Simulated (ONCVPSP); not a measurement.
# revPBE ONCV dataset for Sc, scalar-relativistic all-electron reference.

ONCVPSP 4.0.1 was run on this input:

```
# ATOM AND REFERENCE CONFIGURATION
# atsym  z   nc   nv     iexc    psfile
  Sc 21.00    3    5  -102130      upf
#
#   n    l    f
    1    0    2.00
    2    0    2.00
    2    1    6.00
    3    0    2.00
    3    1    6.00
    3    2    1.00
    4    0    1.50
    4    1    0.50
#
# PSEUDOPOTENTIAL AND OPTIMIZATION
# lmax
    2
#
#   l,   rc,      ep,       ncon, nbas, qcut
    0    1.45    0.00    4    7   10.60
    1    2.15    0.00    5    8    5.70
    2    2.35    0.00    3    7    6.20
#
# LOCAL POTENTIAL
# lloc, lpopt,  rc(5),   dvloc0
    4    4    1.25    6.00
#
# VANDERBILT-KLEINMAN-BYLANDER PROJECTORs
# l, nproj, debl
    0    3    1.40
    1    2    2.10
    2    2    3.50
#
# MODEL CORE CHARGE
# icmod, fcfact, rcfact
    0    0.00    0.00
#
# LOG DERIVATIVE ANALYSIS
# epsh1, epsh2, depsh
   -4.00    5.00    0.02
#
# OUTPUT GRID
# rlmax, drl
    6.00    0.01
#
# TEST CONFIGURATIONS
# ncnf
    4
# nvcnf
#   n    l    f
    5
    3    0    2.00
    3    1    6.00
    3    2    1.00
    4    0    2.00
    4    1    0.00
#
    5
    3    0    2.00
    3    1    6.00
    3    2    1.00
    4    0    1.00
    4    1    0.00
#
    5
    3    0    2.00
    3    1    6.00
    3    2    1.00
    4    0    0.00
    4    1    0.00
#
    5
    3    0    2.00
    3    1    6.00
    3    2    0.00
    4    0    2.00
    4    1    0.00
#
```

Command:

```bash
oncvpsp.x < Sc.dat > Sc.out
```

The program printed (shortened: citation, most of the input echo, consistency checks and plot data are left out):

```
ONCVPSP  (Optimized Norm-Conservinng Vanderbilt PSeudopotential)
scalar-relativistic version 4.0.1

#   n    l    f        energy (Ha)
    1    0    2.00    -1.6164166E+02
    2    0    2.00    -1.7459871E+01
    2    1    6.00    -1.4291028E+01
    3    0    2.00    -2.0493507E+00
    3    1    6.00    -1.2605894E+00
    3    2    1.00    -1.3832280E-01
    4    0    1.50    -1.6550481E-01
    4    1    0.50    -6.4372842E-02

Reference configufation results
  iterations    23
  all-electron total energy (Ha)   -7.64130060D+02

Begin loop to  construct optimized pseudo wave functions
and semi-local pseudopoentials for all angular momenta

   Wellstate for l =  0  n =  5
     eigenvalue =   1.2345
     asymptotic potential =   1.7345
     half-point radius =  3.6532

Calculating optimized projector #   1

 for l=   0

    Fraction of norm inside rc  0.837491
    Optimizing pswf for qcut=  10.61 a_B^-1,  ecut=  56.28 Ha
    Residual kinetic energy error=  4.97D-08 Ha

    Energy error per electron        Cutoff
         Ha          eV             Ha
         0.01000     0.27211       23.68
         0.00100     0.02721       31.65
         0.00010     0.00272       38.38
         0.00001     0.00027       44.29

Calculating optimized projector #   2

 for l=   0

    Fraction of norm inside rc  0.033447
    Optimizing pswf for qcut=  10.61 a_B^-1,  ecut=  56.28 Ha
    Residual kinetic energy error=  3.15D-09 Ha

    Energy error per electron        Cutoff
         Ha          eV             Ha
         0.01000     0.27211       15.05
         0.00100     0.02721       24.97
         0.00010     0.00272       33.22
         0.00001     0.00027       40.22

Calculating optimized projector #   3

 for l=   0

    Fraction of norm inside rc  0.060119
    Optimizing pswf for qcut=  10.61 a_B^-1,  ecut=  56.28 Ha
    Residual kinetic energy error=  1.59D-08 Ha

    Energy error per electron        Cutoff
         Ha          eV             Ha
         0.01000     0.27211       20.21
         0.00100     0.02721       29.30
         0.00010     0.00272       36.95
         0.00001     0.00027       43.58

Calculating optimized projector #   1

 for l=   1

    Fraction of norm inside rc  0.962020
    Optimizing pswf for qcut=   5.69 a_B^-1,  ecut=  16.20 Ha
    Residual kinetic energy error=  1.43D-04 Ha

    Energy error per electron        Cutoff
         Ha          eV             Ha
         0.01000     0.27211       11.05
         0.00100     0.02721       13.93
         0.00010     0.00272       17.68
         0.00001     0.00027       38.31

Calculating optimized projector #   2

 for l=   1

    Fraction of norm inside rc  0.034686
    Optimizing pswf for qcut=   5.69 a_B^-1,  ecut=  16.20 Ha
    Residual kinetic energy error=  2.11D-05 Ha

    Energy error per electron        Cutoff
         Ha          eV             Ha
         0.01000     0.27211        7.14
         0.00100     0.02721       11.02
         0.00010     0.00272       14.25
         0.00001     0.00027       17.58

   Wellstate for l =  2  n =  6
     eigenvalue =   3.3617
     asymptotic potential =   3.8617
     half-point radius =  3.9264

Calculating optimized projector #   1

 for l=   2

    Fraction of norm inside rc  0.758322
    Optimizing pswf for qcut=   6.20 a_B^-1,  ecut=  19.21 Ha
    Residual kinetic energy error=  5.00D-06 Ha

    Energy error per electron        Cutoff
         Ha          eV             Ha
         0.01000     0.27211       12.15
         0.00100     0.02721       14.78
         0.00010     0.00272       16.68
         0.00001     0.00027       19.28

Calculating optimized projector #   2

 for l=   2

    Fraction of norm inside rc  0.200058
    Optimizing pswf for qcut=   6.20 a_B^-1,  ecut=  19.21 Ha
    Residual kinetic energy error=  7.45D-04 Ha

    Energy error per electron        Cutoff
         Ha          eV             Ha
         0.01000     0.27211       16.19
         0.00100     0.02721       19.54
         0.00010     0.00272       45.99
         0.00001     0.00027       93.09

Construct Vanderbilt / Kleinmman-Bylander projectors

B matrix Hermiticity error, ll=   0
   1   2    1.0965E-04
   1   3   -2.7251E-04
   2   3    3.4357E-05

  Orthonormal projector coefficients  4.3501E+01 -2.0039E+00  9.2537E-01

B matrix Hermiticity error, ll=   1
   1   2    4.1446E-05

  Orthonormal projector coefficients -3.5600E+00 -4.1620E-01

B matrix Hermiticity error, ll=   2
   1   2    7.3019E-05

  Orthonormal projector coefficients -4.3603E+00 -1.0708E+00

Pseudoatom total energy  -46.065817

Diagnostic tests using Vanderbilt-Kleinman-Bylander pseudopotentials
  1 or more projectors used as specified by nproj input data

   l    rcore       rmatch      e in        delta e   norm test  slope test

   0   1.4528849   1.4969976  -2.0493507  -0.0000024   1.0001019   1.0001105
   0   1.4528849   1.4969976  -0.1655048   0.0000030   1.0000493   1.0000418
   0   1.4528849   1.4969976   1.2344952   0.0000482   1.0002706   1.0002706

   1   2.1562441   2.2217123  -1.2605894  -0.0000007   1.0000884   1.0000853
   1   2.1562441   2.2217123  -0.0643728   0.0000009   1.0000167   1.0000148

   2   2.3586724   2.4302869  -0.1383228  -0.0000182   0.9999749   0.9998890
   2   2.3586724   2.4302869   3.3616772   0.0001007   0.9998478   0.9998478

 Testing for bound ghosts
   n   l    E NL Schr. Eq   E Basis Diag.   E Cutoff

   1   0       -2.049353       -2.049320    124.58
   2   0       -0.165502        0.024096    124.58

   2   1       -1.260590       -1.260562     65.51
   3   1       -0.064372       -0.006717     65.51

   3   2       -0.138341       -0.136981     46.41

 Testing for highly-localized positive-energy ghosts
       l    <radius>/rc     E Basis Diag.   E Cutoff

       0        0.687933       64.393806    124.58  WARNING - GHOST(+)

Test configuration 0

   n   l     f        eae           eps        diff
   1   0  2.0000 -161.64166067
   2   0  2.0000  -17.45987111
   2   1  6.0000  -14.29102750
   3   0  2.0000   -2.04935070   -2.04935313   -2.43D-06
   3   1  6.0000   -1.26058936   -1.26059001   -6.57D-07
   3   2  1.0000   -0.13832280   -0.13834105   -1.82D-05
   4   0  1.5000   -0.16550481   -0.16550182    2.99D-06
   4   1  0.5000   -0.06437284   -0.06437198    8.64D-07

    Total energies and differences
      AE_ref= -7.64130060D+02  AE_tst= -7.64130060D+02  dif=  0.00D+00
      PS_ref= -4.60658171D+01  PS_tst= -4.60658171D+01  dif=  4.97D-14
      PSP excitation error= -4.97D-14

Test configuration 1

   n   l     f        eae           eps        diff
   1   0  2.0000 -161.61700206
   2   0  2.0000  -17.43603782
   2   1  6.0000  -14.26715477
   3   0  2.0000   -2.02515362   -2.02488794    2.66D-04
   3   1  6.0000   -1.23647852   -1.23624616    2.32D-04
   3   2  1.0000   -0.11711088   -0.11691737    1.94D-04
   4   0  2.0000   -0.15250177   -0.15250809   -6.31D-06

    Total energies and differences
      AE_ref= -7.64130060D+02  AE_tst= -7.64180033D+02  dif= -5.00D-02
      PS_ref= -4.60658171D+01  PS_tst= -4.61157925D+01  dif= -5.00D-02
      PSP excitation error=  1.48D-06

Test configuration 2

   n   l     f        eae           eps        diff
   1   0  2.0000 -161.87743370
   2   0  2.0000  -17.69210699
   2   1  6.0000  -14.52360406
   3   0  2.0000   -2.28109708   -2.28203897   -9.42D-04
   3   1  6.0000   -1.49245660   -1.49324137   -7.85D-04
   3   2  1.0000   -0.36342969   -0.36400994   -5.80D-04
   4   0  1.0000   -0.35367167   -0.35368253   -1.09D-05

    Total energies and differences
      AE_ref= -7.64130060D+02  AE_tst= -7.63928872D+02  dif=  2.01D-01
      PS_ref= -4.60658171D+01  PS_tst= -4.58646194D+01  dif=  2.01D-01
      PSP excitation error= -1.04D-05

Test configuration 3

   n   l     f        eae           eps        diff
   1   0  2.0000 -162.19327033
   2   0  2.0000  -18.00244062
   2   1  6.0000  -14.83440343
   3   0  2.0000   -2.58792167   -2.59055905   -2.64D-03
   3   1  6.0000   -1.79804667   -1.80030590   -2.26D-03
   3   2  1.0000   -0.65521995   -0.65673813   -1.52D-03

    Total energies and differences
      AE_ref= -7.64130060D+02  AE_tst= -7.63464384D+02  dif=  6.66D-01
      PS_ref= -4.60658171D+01  PS_tst= -4.53999748D+01  dif=  6.66D-01
      PSP excitation error= -1.67D-04

Test configuration 4

   n   l     f        eae           eps        diff
   1   0  2.0000 -162.08622370
   2   0  2.0000  -17.93769215
   2   1  6.0000  -14.76602172
   3   0  2.0000   -2.48425647   -2.46568127    1.86D-02
   3   1  6.0000   -1.68479790   -1.66787762    1.69D-02
   4   0  2.0000   -0.41364647   -0.41300812    6.38D-04

    Total energies and differences
      AE_ref= -7.64130060D+02  AE_tst= -7.63874074D+02  dif=  2.56D-01
      PS_ref= -4.60658171D+01  PS_tst= -4.58174242D+01  dif=  2.48D-01
      PSP excitation error=  7.59D-03
```

The run took about 4.6 s on one core of a shared server CPU.
